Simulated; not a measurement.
A set of 12 reactions (redistribution), with CCSD(T)/CBS values in kJ/mol:

| reaction | ΔE |
| --- | --- |
| `O=C1O[SiH]1F` + `C=[C](F)[SnH2][CH3]` → `O=C1O[Si]1(F)F` + `C=[CH][SnH2][CH3]` | -218.5 |
| `C[O][Ge]([F])([Cl])[SeH]` + `O[SiH2]S[SiH](O)O` → `C[O][GeH]([F])[SeH]` + `O[SiH](O)S[SiH](O)Cl` | -29.2 |
| `[OH][Ge]([OH])([OH])[Cl]` + `[CH3][SnH2][SeH]` → `[CH3][Ge]([OH])([OH])[OH]` + `[Cl][SnH2][SeH]` | -36.6 |
| `OB[Si](F)([SiH3])Cl` + `BCC[SiH3]` → `F[Si]([SiH3])([SiH3])Cl` + `BCCBO` | -25.7 |
| `[F][Ga]([SH])[SH]` + `CB(C)[SiH3]` → `[CH3][Ga]([F])[SH]` + `CB([SiH3])S` | -12.7 |
| `N[SiH](S)[GaH2]` + `O[AsH2]` → `N[SiH](O)S` + `[GaH2][AsH2]` | -195.1 |
| `C=N[SiH2][TeH]` + `B[AsH]N` → `B[SiH2]N=C` + `N[AsH][TeH]` | 51.3 |
| `C[SiH](Cl)[NH][AlH2]` + `[AlH2][O]C=S` → `C[SiH](Cl)OC=S` + `[AlH2][NH][AlH2]` | 15.3 |
| `O=C[SiH2][SiH3]` + `F[SiH2]C[SiH3]` → `O=C[SiH]([SiH3])[SiH3]` + `C[SiH2]F` | -10.0 |
| `BBC` + `CBSCF` → `BSBC` + `CBCF` | -128.1 |
| `BBC` + `[F][Ga]([F])[I]` → `BB(C)I` + `[F][GaH][F]` | 17.5 |
| `[BH2][AlH][CH2]OC` + `OB(O)Br` → `CO[CH2][AlH][OH]` + `BB(O)Br` | -42.8 |

Computed with an electronic-structure code on PBE0-D4/def2-TZVP structures; ΔE is electronic, products minus reactants. CCSD(T)/CBS adds triple-zeta CCSD(T) − MP2 to the extrapolated MP2 energy (def2 sets, frozen cores). Functionals use def2-TZVPP. B3LYP here is the variant with VWN-RPA as its local correlation; programs differ in this. Elements past krypton have def2 core potentials. For As, Br, Ga, Ge, I, Se, Sn, Te outer-core shells are correlated without core-valence functions, which leaves a few kJ/mol of doubt a bond. Scalar relativity is left out up to krypton. Each species was taken in one conformer, which may not be the lowest. Close contacts that the SMILES don't draw, and that count in the energies: Ga···S 2.70 Å in `N[SiH](S)[GaH2]`; I···B 2.66 Å in `BB(C)I`.

Problem. Give the mean, mean absolute and largest difference (level minus CCSD(T)/CBS, kJ/mol) for: PBE0-D4, B3LYP-D4, ωB97M-V, B2PLYP, PBE, r2SCAN, PBE0, B3LYP, HF/def2-TZVPP, MP2/def2-TZVPP, CCSD/def2-TZVPP, CCSD(T)/def2-TZVPP, SCS-MP2/def2-QZVPP, CCSD/CBS(def2). (An estimate is asked.)

Solution. The program gave:
| level | mean | mean absolute | largest |
| --- | --- | --- | --- |
| PBE0-D4 | 3.4 | 6.8 | 18.6 |
| B3LYP-D4 | 1.9 | 5.1 | 14.7 |
| ωB97M-V | 2.4 | 3.3 | 11.7 |
| B2PLYP | 0.9 | 3.1 | 7.7 |
| PBE | 4.5 | 10.6 | 28.6 |
| r2SCAN | 2.5 | 5.4 | 13.6 |
| PBE0 | 3.3 | 6.7 | 19.0 |
| B3LYP | 1.6 | 5.6 | 16.4 |
| HF/def2-TZVPP | 0.8 | 13.4 | 44.4 |
| MP2/def2-TZVPP | -0.2 | 5.2 | 9.3 |
| CCSD/def2-TZVPP | 1.7 | 3.2 | 10.1 |
| CCSD(T)/def2-TZVPP | 2.0 | 2.4 | 8.6 |
| SCS-MP2/def2-QZVPP | -0.3 | 3.9 | -10.3 |
| CCSD/CBS(def2) | -0.3 | 2.7 | 8.0 |

The largest T1 diagnostic in the set is 0.018, for `[AlH2][O]C=S` (customary mark 0.02).

CCSD(T)/CBS is a level of theory with its own doubt, and the functionals carry their triple-zeta basis error, so these figures describe this set and don't rank the functionals.

Wall times of runs on species here (4 to 13 atoms): PBE0-D4/def2-TZVPP single point (47 runs), 0.65 to 13 s each on 2 to 4 threads, plus one NVIDIA H100 GPU for 3 of the runs; B97M-V/def2-TZVPP single point (33 runs), 2 to 14 s each on 2 to 4 threads, plus one NVIDIA H100 GPU for one of the runs; wB97M-V/def2-TZVPP single point (47 runs), 2.7 to 23 s each on 2 to 4 threads, plus one NVIDIA H100 GPU for 3 of the runs; PBE0-D4/def2-TZVP relaxation (47 runs), 4.8 s to 2 min each on 2 to 4 threads, plus one NVIDIA H100 GPU for 6 of the runs; CCSD(T)/def2-QZVPP single point, 33 s on 4 threads; PBE0-D4/def2-TZVP vibrational analysis (32 runs), 9 s to 3.3 min each on 2 to 4 threads, plus one NVIDIA H100 GPU for one of the runs. They ran on various AMD EPYC, Arm Neoverse and Intel Xeon processors (where recorded). Some hosts and some GPUs were shared, and the program was a development build.
